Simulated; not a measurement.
Program: an electronic-structure code. Geometries: PBE0-D4/def2-TZVP. ΔE: electronic, gas phase. CCSD(T)/CBS is the MP2 limit (def2-TZVPP, def2-QZVPP) plus CCSD(T) − MP2 in def2-TZVPP, frozen cores. This one scheme is used for every species, atoms too. For atomizations the MP2-based limit and the directly extrapolated one differ by several kJ/mol either way, and by 10 to 25 for some Ge, Se and Sn compounds, so smaller differences from it don't rank the levels. Functionals use def2-TZVPP. HSE06 is defined as in plane-wave codes. No spin–orbit coupling; open shells (•) take unrestricted orbitals. Spin–orbit coupling would lower the free atoms: a little for B, C, F. Scalar relativity is left out up to krypton. One conformer a species, not always the lowest.

Consider the atomization: `[CH3][Zn][BH]F` → B• + C• + F• + 4 H• + Zn (atom).

```tsv
level	ΔE (kJ/mol)	difference from CCSD(T)/CBS
HSE06-D4	2648.6	18.8
BHLYP-D4	2564.3	-65.5
PBE-QIDH	2640.1	10.3
revPBE	2583.7	-46.1
BLYP	2596.6	-33.2
r2SCAN0	2624.4	-5.4
BHLYP	2551.6	-78.2
CAM-B3LYP	2649.5	19.7
CCSD/def2-SVP	2497.8	-132.0
HF/def2-TZVPP	1994.2	-635.6
MP2/def2-TZVPP	2636.6	6.8
SCS-MP2/def2-TZVPP	2606.2	-23.6
CCSD/def2-TZVPP	2539.2	-90.6
MP2/def2-QZVPP	2670.4	40.6
SCS-MP2/def2-QZVPP	2643.7	13.9
CCSD/CBS(def2)	2594.9	-34.9
CCSD(T)/CBS	2629.8	0
```

Largest T1 diagnostic among the species: 0.017.

From r2SCAN to r2SCAN0 (25 % exact exchange), in def2-TZVPP and without D4, ΔE moves by −41.4 kJ/mol: exact exchange takes away binding that semilocal exchange gives to molecules. Leaving LDA and LC-ωPBE aside and taking each functional with its dispersion term where it has one, the values, not all of them listed here, spread over 122.4 kJ/mol, from BHLYP-D4 to PBE-D4. LDA lies +339.3 kJ/mol from PBE without D4, its usual overbinding.

Wall times of runs on species here (8 atoms): PBE-D4/def2-TZVPP single point, 1.2 s; LC-wPBE/def2-TZVPP single point, 1.2 s; PBE0-D4/def2-TZVPP single point, 1.4 s; BHLYP-D4/def2-TZVPP single point, 1.4 s; PBE0-D4/def2-TZVP relaxation, 9.5 s; PBE0-D4/def2-TZVP vibrational analysis, 66 s. They ran on 4 threads of Intel Xeon Platinum 8488C. The hosts were shared, and the program was a development build.
